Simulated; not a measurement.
Ideal-gas functions of `[SiH3][O][InH]` radical at 400 K and 1 bar, from a frequency run at PBE0-D4/def2-TZVP.

Molar mass 162.94 g/mol, point group Cs (symmetry number 1), electronic degeneracy 2, moments of inertia 12.23, 323.884, 330.241 u Å². Harmonic wavenumbers (cm⁻¹, unscaled): 32, 87, 103, 401, 421, 722, 733, 955, 957, 989, 1000, 1549, 2173, 2196, 2203.

Use S(trans) = R[1.5 ln M + 2.5 ln T − 1.1517]; rotational temperatures θ = 24.2544 K / I; S(rot) = R[ln(√π/σ · √(T³/θAθBθC)) + 1.5]; for each mode x = 1.438777 ν̃/T, S = R[x/(eˣ − 1) − ln(1 − e⁻ˣ)] and H = RT x/(eˣ − 1); 1 cm⁻¹ = 0.0119627 kJ/mol; R = 8.31446 J/(mol·K).

Task: By hand: the entropy, in J/(mol·K).

Result: Translation 178.5. Rotation: θ = 1.9832, 0.0749, 0.0734 K, giving 110.7. Vibration, mode by mode: 26.29, 18.01, 16.62, 5.95, 5.62, 2.38, 2.31, 1.22, 1.22, 1.11, 1.07, 0.21, 0.03, 0.03, 0.03, in all 82.1. Electronic 5.8. Sum 377.1 J/(mol·K).

Task: By hand: H − E and G − E in kJ/mol, counted from the electronic energy.

Result: Zero-point energy ½ × 14521 × 0.0119627 = 86.9; thermal vibration 14.5; translation, rotation and pV give 4 RT = 13.3. H − E = 114.7 kJ/mol, and G − E = 114.7 − 400 × 377.1/1000 = -36.1 kJ/mol.

Vibration gives 22 % of the entropy, 60.9 J/(mol·K) of it from the modes under 150 cm⁻¹: soft modes count most, and the harmonic formula is weakest for them.

Wall times of runs on this molecule (7 atoms): PBE0-D4/def2-TZVP vibrational analysis, 64 s; PBE0-D4/def2-TZVP relaxation, 85 s. They ran on 4 threads (processor not recorded). The program was a development build.
